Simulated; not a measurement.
Reactions of C9H16 (`C#CCCCCCCC`).

Calculated with an electronic-structure code (gas phase, PBE0-D4/def2-TZVP geometries, no zero-point term in ΔE). CBS: MP2 limit from def2 TZ/QZ plus the TZ coupled-cluster correction, frozen cores. This one scheme is used for every species. DFT in def2-TZVPP. def2 core potentials past Kr. For Ge, Sb outer-core shells are correlated without core-valence functions, which leaves a few kJ/mol of doubt a bond. Scalar relativity is left out up to krypton. Each species was taken in one conformer, which may not be the lowest.

```csv
reaction,CCSD(T)/CBS(def2) (eV)
`C#CCCCCCCC` + `BO` → `BOCCC` + `C#CCCCC`,?
`C#CCCCCCCC` + CH₄ → `C#CCCCCC` + propane,0.07
`C#CCCCCCCC` + ethanol → `C#COCC` + `CCCCCCC`,0.66
`C#CCCCCCCC` + `C[SiH](O)F` → `CCO[SiH](C)F` + `C#CCCCCC`,0.43
`C#CCCCCCCC` + H₂ → `C#CCCCCC` + ethane,-0.62
`C#CCCCCCCC` + CH₃NH₂ → `CCCCNC` + `C#CCCC`,0.21
`C#CCCCCCCC` + `[NH2][SbH2]` → `CC[NH][SbH2]` + `C#CCCCCC`,0.25
`C#CCCCCCCC` + `CCC#N` → `CCCCCCCC#N` + `C#CCC`,?
`C#CCCCCCCC` + `[AlH2][GeH3]` → `C#[C][AlH][GeH3]` + `CCCCCCC`,-0.91
`C#CCCCCCCC` + CH₃SH → `C#CCCS` + `CCCCCC`,?
```

(1) Fill in the missing values. (Best estimate.)

Largest T1 diagnostic: 0.014, for `BO`.

Answers

(1) Computed: `C#CCCCCCCC` + `BO` → `BOCCC` + `C#CCCCC`: +0.36 eV; `C#CCCCCCCC` + `CCC#N` → `CCCCCCCC#N` + `C#CCC`: -0.02 eV; `C#CCCCCCCC` + CH₃SH → `C#CCCS` + `CCCCCC`: -0.02 eV.

Wall times of runs on species here: PBE0-D4/def2-TZVP vibrational analysis (17 runs), 0.15 s to 3.4 min each. They ran on 2 to 4 threads of various AMD EPYC, Arm Neoverse and Intel Xeon processors (where recorded), plus one NVIDIA H100 GPU for one of the runs. Some shared hosts and GPUs; development build.
